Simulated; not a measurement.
The gradient vanishes at this geometry of GeFCl3 (point group C2v).

```xyz
5

Ge     0.0551     0.0000     0.0000
F      1.8244     0.0000     0.0000
Cl     0.1297     2.1796     0.0000
Cl    -2.1388     0.0000     0.0000
Cl     0.1297    -2.1796     0.0000
```
Charge 0, spin multiplicity 1.

Problem. Is this stationary point a minimum or a saddle point for PBE/def2-TZVP, restricted? Give the evidence from the Hessian.

Solution. First-order saddle, 122i cm⁻¹. Modes (cm⁻¹): 122i, 188, 199, 206, 303, 311, 369, 428, 639. The lowest imaginary mode moves mainly F2, Cl3, Cl5. Stepping along it and relaxing lowers the energy by 44.4 kcal/mol: the bonds are kept, in a shape that is tetrahedral (that point against this one: Cl–Ge 2.13 against 2.18/2.19 Å; sorted bond angles differing by up to 72°), and the point group is then C3v (minimum).
